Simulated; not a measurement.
Species: the tellurium ion Te+. Configuration: [Kr] 4d10 5s2 5p3.

Method: scalar-relativistic Kohn-Sham, PBEsol, spin-unpolarised, spherical densities, finite nucleus; Fermi nuclear charge, rms radius 4.7423 fm; computed with a radial shooting solver on a logarithmic mesh with Libxc functionals.

Energy parts (eV):
part                       energy
total                 -184793.032
kinetic                193590.967
electron-nucleus      -446643.878
Hartree                 72949.110
exchange-correlation    -4689.231

Orbitals (lengths in bohr, moments of r in powers of bohr):
| orbital | occ. | eigenvalue (eV) | <r> |
|---|---|---|---|
| 1s | 2 | -31620.06 | 0.02782 |
| 2s | 2 | -4856.998 | 0.1199 |
| 2p | 6 | -4361.965 | 0.1048 |
| 3s | 2 | -973.6005 | 0.3223 |
| 3p | 6 | -812.6729 | 0.3204 |
| 3d | 10 | -569.1069 | 0.2969 |
| 4s | 2 | -173.2048 | 0.7647 |
| 4p | 6 | -123.2990 | 0.8211 |
| 4d | 10 | -50.6258 | 0.9711 |
| 5s | 2 | -23.5061 | 2.029 |
| 5p | 3 | -13.7174 | 2.474 |

The highest occupied level is 5p at -13.717 eV. Summed over all electrons, <r^2> = 49.37 bohr^2, which gives a Langevin (diamagnetic) susceptibility term of -39.1 x 10^-6 cm^3/mol. For comparison, the ionisation energy in NIST's Atomic Spectra Database is 18.6 eV (measured). In exact Kohn-Sham theory the highest level is minus the ionisation energy, but local and semilocal functionals leave it too shallow, through self-interaction and a potential that decays too fast; potentials with the right tail come closer. The electron density at the nucleus is 2.347e+05 e/bohr^3 (large components only).

Beside tabulated values, note that spin-unpolarised runs miss the spin-polarisation part of the exchange energy of open shells.

Time and hardware: the calculation behind this took 0.13 s (wall time) on one thread (processor not recorded).
